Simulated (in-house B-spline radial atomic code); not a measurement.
Radial electron density of Lu25+, [Kr] 4d10. Computed with a radial B-spline atomic code at the basis-set limit: scalar-relativistic (X2C) AM05, spin-polarised, spherical fractional occupations, Fermi nucleus of rms radius 5.37 fm.

One-electron X2C: radii and densities carry no picture-change correction, so inner-shell <1/r> comes out high (for 1s by about 2 % at Z = 33, 5 % at 54, 10 % at 75, 30 % at 118) and <r> low.

Columns: r (bohr), 4πr²n(r) (electrons per bohr), bar.

```
0.000408    2.907 #
0.000491    3.791 #
0.000591    4.931 ##
0.000711    6.391 ##
0.000855    8.253 ###
 0.00103    10.64 ####
 0.00124    13.65 #####
 0.00149    17.36 ######
 0.00179    21.94 #######
 0.00216    27.65 #########
  0.0026     34.4 ############
 0.00312    42.16 ##############
 0.00376    51.18 #################
 0.00452    60.93 #####################
 0.00544    71.13 ########################
 0.00655    81.06 ###########################
 0.00788    89.68 ##############################
 0.00948    95.96 #################################
  0.0114    98.91 ##################################
  0.0137    98.08 #################################
  0.0165    93.95 ################################
  0.0199    88.41 ##############################
  0.0239    84.88 #############################
  0.0288    86.77 #############################
  0.0346    95.92 #################################
  0.0417    110.8 ######################################
  0.0501    124.6 ##########################################
  0.0603    129.8 ############################################
  0.0726    122.6 ##########################################
  0.0873    108.6 #####################################
   0.105    100.3 ##################################
   0.126    105.2 ####################################
   0.152    115.3 #######################################
   0.183    111.3 ######################################
    0.22    86.22 #############################
   0.265    56.81 ###################
   0.319     45.7 ###############
   0.384    51.32 #################
   0.462    52.45 ##################
   0.556     38.4 #############
   0.669    18.91 ######
   0.805    6.023 ##
   0.968    1.187 
    1.16   0.1409 
     1.4 0.007902 
    1.69 0.0001979
```

On this grid the curve has 4 maxima, near 0.0114, 0.0603, 0.152, 0.462 bohr.

The 4d down radial function P(r) = rR(r), positive near the nucleus:

```
r (bohr)         P
 0.00544  0.001831
 0.00788   0.00489
  0.0114   0.01283
  0.0165   0.03278
  0.0239   0.08037
  0.0346    0.1841
  0.0501    0.3816
  0.0726    0.6816
   0.105    0.9614
   0.152    0.8881
    0.22    0.1148
   0.319    -1.085
   0.462    -1.634
   0.669    -1.057
   0.968   -0.2903
     1.4  -0.02581
```

The run behind this needed 0.3 s of wall time on one thread (processor not recorded).
